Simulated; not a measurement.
A set of 12 reactions (isomerisation), with CCSD(T)/CBS values in kJ/mol:

```json
{"reaction": "`C=C(Cl)[SiH2]S` → `C=C(Cl)S[SiH3]`", "ΔE": "53.4"}
{"reaction": "`C[SiH2]C(Cl)Cl` → `CC([SiH3])(Cl)Cl`", "ΔE": "32.9"}
{"reaction": "`N[SiH]1NCN1` → `N=C[SiH](N)N`", "ΔE": "30.5"}
{"reaction": "`OC1CB1F` → `B/C=C(/O)F`", "ΔE": "57.3"}
{"reaction": "`CC1OC[SiH2]1` → `CC(C)O[SiH]`", "ΔE": "-98.9"}
{"reaction": "`O=C1CCCC1` → `C=CC1(C)CO1`", "ΔE": "177.1"}
{"reaction": "`O=CB(F)[SiH3]` → `O=CB[SiH2]F`", "ΔE": "2.8"}
{"reaction": "`CCCC(CC)CC` → `CCC(C)CC(C)C`", "ΔE": "-9.0"}
{"reaction": "`OC(S)S[SiH3]` → `OCS[SiH2]S`", "ΔE": "-112.0"}
{"reaction": "`NB(O)CF` → `COB(N)F`", "ΔE": "-137.0"}
{"reaction": "`S[SiH]1CO1` → `CS[Si]O`", "ΔE": "-98.3"}
{"reaction": "`N#COBO` → `OB1N=CO1`", "ΔE": "-2.6"}
```

Isolated molecules relaxed with PBE0-D4/def2-TZVP; ΔE leaves out vibrations. CCSD(T)/CBS is the MP2 limit (def2-TZVPP, def2-QZVPP) plus CCSD(T) − MP2 in def2-TZVPP, frozen cores. This one scheme is used for every species. DFT in def2-TZVPP. B3LYP here is the variant with VWN-RPA as its local correlation; programs differ in this. Each species was taken in one conformer, which may not be the lowest. Close contacts that the SMILES don't draw, and that count in the energies: B···O 1.95 Å in `O=CB[SiH2]F`.

Q: Give the mean, mean absolute and largest difference (level minus CCSD(T)/CBS, kJ/mol) for: PBE-D4, PBE0-D4, ωB97M-V, B2PLYP, PBE, r2SCAN, PBE0, B3LYP, MP2/def2-TZVPP, CCSD/def2-TZVPP, HF/def2-QZVPP, MP2/def2-QZVPP, SCS-MP2/def2-QZVPP, CCSD/CBS(def2). (Best estimate.)

A: Computed: 
| level | mean | mean absolute | largest |
| --- | --- | --- | --- |
| PBE-D4 | 0.2 | 5.8 | 15.7 |
| PBE0-D4 | 2.7 | 7.0 | 17.1 |
| ωB97M-V | 0.3 | 2.9 | -7.1 |
| B2PLYP | -0.2 | 3.3 | 12.4 |
| PBE | 0.6 | 5.6 | 16.1 |
| r2SCAN | 0.5 | 6.7 | 16.3 |
| PBE0 | 3.1 | 6.9 | 17.6 |
| B3LYP | -0.8 | 5.0 | -14.5 |
| MP2/def2-TZVPP | 1.5 | 4.1 | 9.6 |
| CCSD/def2-TZVPP | 1.5 | 3.4 | 9.5 |
| HF/def2-QZVPP | 0.9 | 11.2 | -25.0 |
| MP2/def2-QZVPP | 1.3 | 4.5 | 10.9 |
| SCS-MP2/def2-QZVPP | 1.3 | 3.3 | 12.0 |
| CCSD/CBS(def2) | 1.2 | 2.1 | 4.1 |

The largest T1 diagnostic in the set is 0.019, for `O=CB[SiH2]F` (customary mark 0.02).

CCSD(T)/CBS is a level of theory with its own doubt, and the functionals carry their triple-zeta basis error, so these figures describe this set and don't rank the functionals.

Wall-clock times of runs on species here (7 to 26 atoms): PBE-D4/def2-TZVPP single point (24 runs), 1.4 to 13 s each on 2 to 6 threads, plus one NVIDIA H100 GPU for 2 of the runs; wB97M-V/def2-TZVPP single point (24 runs), 3.5 to 37 s each on 2 to 6 threads, plus one NVIDIA H100 GPU for 2 of the runs; CCSD(T)/def2-QZVPP single point (2 runs), 24 to 31 s each on one NVIDIA H100 GPU, with 2 threads; PBE0-D4/def2-TZVP vibrational analysis (11 runs), 58 s to 5.3 min each on 2 to 4 threads. They ran on various AMD EPYC, Arm Neoverse and Intel Xeon processors (where recorded). Some hosts and some GPUs were shared, so the times are rough. The program was a development build.
